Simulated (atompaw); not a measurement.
## PBE PAW (atompaw) dataset for protactinium (Pa), scalar-relativistic all-electron reference.

The input file (atompaw 4.2.0.5):

```
Pa 91
GGA-PBE scalarrelativistic loggrid 2001 logderivrange -2 5 176
7 7 6 5 0 0
7 0 1.5
7 1 0
6 2 1.5
5 3 2
0 0 0
c
c
c
c
c
c
v
c
c
c
c
c
v
c
c
c
v
c
v
3
3.00 2.95 2.25 2.90
y
2.05
n
y
1.95
n
y
2.15
n
y
4.7
n
custom polynom gramschmidtortho sinc
4 0 vpsmatchnc
3.00
3.00
3.00
3.00
3.00
3.00
3.00
3.00
PWSCFOUT
UPFDX 0.0125d0 UPFXMIN -7.d0 UPFZMESH 91.d0
END
```

Command:

```bash
atompaw < Pa.input > Pa.log
```

Resulting log (summary file):

```
Completed calculations for Pa (AE)

 Exchange-correlation type: GGA, Perdew-Burke-Ernzerhof

 Radial integration grid is logarithmic
 r0 =   7.6178356E-05 h =   6.9322304E-03   n =      2001 rmax =   8.0000000E+01

 Scalar relativistic calculation

 AEatom converged in  34 iterations
   nz     =  91.00
   delta  =       2.639959298087E-14

 All Electron Orbital energies:
  n  l      occupancy      energy
  1  0      2.0000000E+00 -8.3093418E+03
  2  0      2.0000000E+00 -1.5470780E+03
  3  0      2.0000000E+00 -3.8906327E+02
  4  0      2.0000000E+00 -9.8369316E+01
  5  0      2.0000000E+00 -2.1626089E+01
  6  0      2.0000000E+00 -3.3243099E+00
  7  0      1.5000000E+00 -2.9336185E-01
  2  1      6.0000000E+00 -1.2891844E+03
  3  1      6.0000000E+00 -3.1730842E+02
  4  1      6.0000000E+00 -7.4932737E+01
  5  1      6.0000000E+00 -1.4442713E+01
  6  1      6.0000000E+00 -1.6167676E+00
  7  1      0.0000000E+00 -8.0470181E-02
  3  2      1.0000000E+01 -2.5422375E+02
  4  2      1.0000000E+01 -5.1053233E+01
  5  2      1.0000000E+01 -6.8120243E+00
  6  2      1.5000000E+00 -1.5636542E-01
  4  3      1.4000000E+01 -2.5611748E+01
  5  3      2.0000000E+00 -1.4272671E-01

 Total energy
   Total                    :   -54411.76013632324612

 ---
 Completed calculations for Pa (SC)

 Exchange-correlation type: GGA, Perdew-Burke-Ernzerhof

 Radial integration grid is logarithmic
 r0 =   7.6178356E-05 h =   6.9322304E-03   n =      2001 rmax =   8.0000000E+01

 Scalar relativistic calculation

 SCatom converged in   4 iterations
   nz     =  91.00
   delta  =       7.631907005848E-15

 Valence Electron Orbital energies:
  n  l      occupancy      energy
   7  0      1.5000000E+00 -2.9336184E-01
   7  1      0.0000000E+00 -8.0470177E-02
   6  2      1.5000000E+00 -1.5636542E-01
   5  3      2.0000000E+00 -1.4272671E-01

 Total energy
   Total                    :   -54411.76013631437672
   Valence                  :     -928.52117405437048

 PAW parameters:
       lmax =            3
         rc =    3.0133648230640806
        irc =         1528
   rc_shape =    2.9513423873679718
    rc_vloc =    2.2521720716787206
    rc_core =    2.9107049196999348
   Vloc: VPS match (norm-conservation) with l= 4;e=   0.0000E+00
   Projector type: polynomial pseudization + Gram-Schmidt ortho.
   Sinc^2 compensation charge shape zeroed at   2.9513E+00

 Number of basis functions     8
 No.   n  nodes  l      Energy         Cp coeff         Occ
  1    7    6    0   -0.2933618E+00  0.1000000E+01  0.1500000E+01
  2  999    7    0    0.2050000E+01  0.5800524E+00  0.0000000E+00
  3    7    5    1   -0.8047018E-01  0.1000000E+01  0.0000000E+00
  4  999    6    1    0.1950000E+01  0.3184332E+00  0.0000000E+00
  5    6    3    2   -0.1563654E+00  0.1000000E+01  0.1500000E+01
  6  999    4    2    0.2150000E+01  0.1873870E+00  0.0000000E+00
  7    5    1    3   -0.1427267E+00  0.1000000E+01  0.2000000E+01
  8  999    2    3    0.4700000E+01  0.1795558E+00  0.0000000E+00

 Eigenvalues of overlap operator (in the basis of projectors):
    1        5.41718813E-02
    2        2.30938689E-01
    3        9.90766255E-01
    4        1.94431144E+00
    5        4.44121313E+01
    6        4.58145078E+01
    7        3.75793666E+02
    8        1.17189541E+04

 Orbital leakage outside PAW augmentation regions
   orb  is_core?  %out_of_sphere
   1 0    T           0.00
   2 0    T           0.00
   3 0    T           0.00
   4 0    T          -0.00
   5 0    T           0.00
   6 0    T           0.69
   7 0    F          80.32
   2 1    T           0.00
   3 1    T           0.00
   4 1    T           0.00
   5 1    T           0.00
   6 1    T           5.13
   7 1    F          95.98
   3 2    T           0.00
   4 2    T           0.00
   5 2    T           0.00
   6 2    F          52.77
   4 3    T           0.00
   5 3    F           7.15

 Summary of PAW energies
   Total valence energy     :   -928.52117402146507
   Smooth energy            :      3.63114736773043
   One center               :   -932.15232138919555
   Smooth kinetic           :      3.92013054159988
   Vloc energy              :     -1.40007509968378
   Smooth exch-corr         :     -4.46189706776163
   One-center xc            :   -920.91649156031690
```

Note: ghost states, extra bound levels that the all-electron valence spectrum of the same l lacks: s at -72.1 eV, s at -53.7 eV, p at -22.9 eV. A true bound ghost makes a file unfit for plane-wave use.

The run took about 12 s on one core of a shared server CPU.
